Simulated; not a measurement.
Reactions of CH8FNO2Si2, SMILES `CN([SiH2]O)[SiH](O)F`.

Isolated molecules relaxed with PBE0-D4/def2-TZVP; ΔE leaves out vibrations. CBS: MP2 limit from def2 TZ/QZ plus the TZ coupled-cluster correction, frozen cores. This one scheme is used for every species. Functionals use def2-TZVPP. Elements past krypton have def2 core potentials. For Ge, Te outer-core shells are correlated without core-valence functions, which leaves a few kJ/mol of doubt a bond. Scalar relativity is left out up to krypton. One conformer a species, not always the lowest.

```csv
reaction,CCSD/CBS(def2) (eV),ωB97M-V (eV),MP2/CBS(def2) (eV)
`CN([SiH2]O)[SiH](O)F` + `N[SiH](O)F` → `O[Si@@H](F)N[Si@@H](O)F` + `CN[SiH2]O`,-0.06,-0.06,-0.04
`CN([SiH2]O)[SiH](O)F` + `O=C(O)O` → `COC(=O)O` + `O[SiH2]N[SiH](O)F`,-0.04,-0.01,0.01
`CN([SiH2]O)[SiH](O)F` + `BO` → `BO[SiH](O)F` + `CN[SiH2]O`,-0.33,-0.27,-0.28
`CN([SiH2]O)[SiH](O)F` + `C[O][Al]([OH])[Cl]` → `C[O][Al]([Cl])[O]C` + `O[SiH2]N[SiH](O)F`,0.15,0.16,0.22
`CN([SiH2]O)[SiH](O)F` + `[NH2][GeH2][OH]` → `[OH][GeH2][NH][SiH](O)F` + `CN[SiH2]O`,-0.23,-0.24,-0.22
`CN([SiH2]O)[SiH](O)F` + `C[SiH](N)O` → `C[Si@H](O)N[Si@@H](O)F` + `CN[SiH2]O`,-0.13,-0.13,-0.11
`CN([SiH2]O)[SiH](O)F` + H₂Te → `O[SiH](F)[TeH]` + `CN[SiH2]O`,0.24,0.27,0.17
```

Problem. Give the CCSD(T)/CBS values in the same order. (Best estimate.)

Solution. Computed: -0.05, -0.02, -0.29, 0.18, -0.22, -0.11, 0.24 eV.

Largest T1 diagnostic: 0.014, for `O=C(O)O`.

Wall-clock times of runs on species here (3 to 15 atoms): PBE0-D4/def2-TZVPP single point (17 runs), 0.25 to 14 s each on 2 to 4 threads, plus one NVIDIA H100 GPU for 6 of the runs; PBE0-D4/def2-TZVP vibrational analysis (11 runs), 1.5 s to 2.5 min each on 2 to 4 threads. They ran on various AMD EPYC, Arm Neoverse and Intel Xeon processors (where recorded). Some hosts and some GPUs were shared, and the program was a development build.
